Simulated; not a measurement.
All-electron atom: Hs+ in [Rn] 5f14 6d5 7s1 7d1 (not the ground configuration). All-electron calculation, Dirac Kohn-Sham, PBE, spin-unpolarised, spherical densities, finite nucleus; open shells are shared between the two j in proportion to 2j + 1; Fermi nuclear charge, rms radius 5.97 fm (estimated from 0.836 A^(1/3) + 0.57 fm). Program: a radial shooting solver on a logarithmic mesh with Libxc functionals.

Normalised radial functions P(r) = r R(r) (large component), r in bohr:

r	7d3/2	7d5/2
0.000919	0.0000	0.0000
0.001087	0.0000	0.0000
0.001286	0.0000	0.0000
0.001533	0.0000	0.0000
0.001814	0.0001	0.0000
0.002146	0.0001	0.0000
0.002538	0.0001	0.0000
0.003003	0.0002	0.0001
0.00358	0.0003	0.0001
0.004235	0.0004	0.0002
0.00501	0.0005	0.0003
0.005927	0.0008	0.0004
0.007067	0.0012	0.0007
0.00836	0.0017	0.0010
0.00989	0.0025	0.0016
0.0117	0.0036	0.0024
0.01384	0.0052	0.0037
0.0165	0.0075	0.0056
0.01952	0.0106	0.0082
0.02309	0.0146	0.0117
0.02732	0.0198	0.0164
0.03257	0.0264	0.0226
0.03853	0.0336	0.0297
0.04558	0.0409	0.0373
0.05392	0.0472	0.0444
0.06378	0.0505	0.0492
0.07606	0.0482	0.0493
0.08997	0.0383	0.0421
0.1064	0.0196	0.0261
0.1259	-0.0065	0.0017
0.1501	-0.0369	-0.0288
0.1776	-0.0603	-0.0547
0.2101	-0.0685	-0.0677
0.2485	-0.0542	-0.0595
0.294	-0.0171	-0.0277
0.3505	0.0357	0.0231
0.4147	0.0810	0.0713
0.4905	0.1015	0.0992
0.5803	0.0847	0.0922
0.6919	0.0287	0.0451
0.8185	-0.0462	-0.0255
0.9682	-0.1201	-0.1012
1.145	-0.1727	-0.1614
1.355	-0.1902	-0.1908
1.616	-0.1649	-0.1801
1.911	-0.1013	-0.1298
2.261	-0.0071	-0.0459
2.674	0.1058	0.0615
3.189	0.2276	0.1841
3.772	0.3310	0.2945
4.463	0.4072	0.3826
5.279	0.4492	0.4389
6.245	0.4422	0.4459
7.446	0.3734	0.3877
8.809	0.2699	0.2879
10.42	0.1661	0.1821
12.33	0.0849	0.0958
14.7	0.0331	0.0386
17.39	0.0104	0.0125
20.57	0.0025	0.0031

7d3/2: eigenvalue -4.023 eV, 4 radial nodes at r = 0.121, 0.312, 0.740, 2.29 bohr, <r> = 6.24 bohr, 90 % of the charge inside 9.02 bohr. 7d5/2: eigenvalue -3.869 eV, 4 radial nodes at r = 0.127, 0.325, 0.773, 2.44 bohr, <r> = 6.47 bohr, 90 % of the charge inside 9.32 bohr.

The run behind this needed 0.21 s on one thread (processor not recorded).
